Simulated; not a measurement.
`C#C[SiH2]CC` → `C#CCC` + `[SiH2]`  (silylene formation by 1,1-elimination)

Program: an electronic-structure code. Geometries: PBE0-D4/def2-TZVP. ΔE: electronic, gas phase. CBS: MP2 limit from def2 TZ/QZ plus the TZ coupled-cluster correction, frozen cores. This one scheme is used for every species. Functionals use def2-TZVPP. One conformer a species, not always the lowest.

| level | ΔE (kcal/mol) |
| --- | --- |
| PBE-D4 | 67.7 |
| PBE | 65.6 |
| SCS-MP2/def2-TZVPP | 68.8 |
| CCSD/def2-TZVPP | 65.4 |

Q: What does CCSD(T)/CBS give? (Best estimate.)

A: Computed: +68.6 kcal/mol. The listed levels differ from it by -0.9, -3.0, 0.2, -3.2 kcal/mol.

Largest T1 diagnostic among the species: 0.014.

The D4 term adds +3.4 kcal/mol with B3LYP and +1.9 kcal/mol with PBE0; it sums over pairs of atoms, weighted by their polarisabilities, and B3LYP, whose exchange is more repulsive, gets the larger term. From PBE to PBE0 (25 % exact exchange), in def2-TZVPP and without D4, ΔE moves by +2.1 kcal/mol. In def2-TZVPP, CCSD(T) changes the Hartree–Fock value by +4.6 kcal/mol (the triples alone add +1.4 kcal/mol) and MP2 changes it by +9.8 kcal/mol.

B3LYP here is the variant with VWN-RPA as its local correlation; programs differ in this.

CCSD(T)/CBS has its own doubt, a few kJ/mol and more with outer-core shells, so smaller differences from it don't rank the levels.

Wall times of runs on species here (3 to 13 atoms): PBE0-D4/def2-TZVPP single point (3 runs), 0.25 to 3.1 s each; PBE-D4/def2-TZVPP single point (3 runs), 0.3 to 2.7 s each; PBE0-D4/def2-TZVP vibrational analysis (2 runs), 0.9 to 62 s each; CCSD(T)/def2-TZVPP single point (3 runs), 0.35 s to 3.2 min each. They ran on 2 to 4 threads of Arm Neoverse V1 or Arm Neoverse V2 (where recorded). Some hosts were shared, and the program was a development build.
